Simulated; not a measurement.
Results of a calculation; reference values are marked as such.
Question: Ionisation of Fr+, [Rn], to Fr2+, [Hg] 6p5, under several functionals. Scalar-relativistic Kohn-Sham, spin-unpolarised, spherical densities, point nucleus; a radial shooting solver on a logarithmic mesh with Libxc functionals. Known Delta-SCF values: OLYP 21.985 eV. What does PW91 give, and what is its highest occupied eigenvalue?

Answer: 22.109 eV by Delta-SCF; the 6p eigenvalue is -17.472 eV. NIST: 22 eV (semi-empirical).

Beside tabulated values, note that spin-unpolarised runs miss the spin-polarisation part of the exchange energy of open shells, and scalar-relativistic runs lack spin-orbit coupling.

Timing: 12 timed runs behind this needed 0.12 to 0.13 s of wall time each (median 0.13 s), on one thread (processor not recorded).
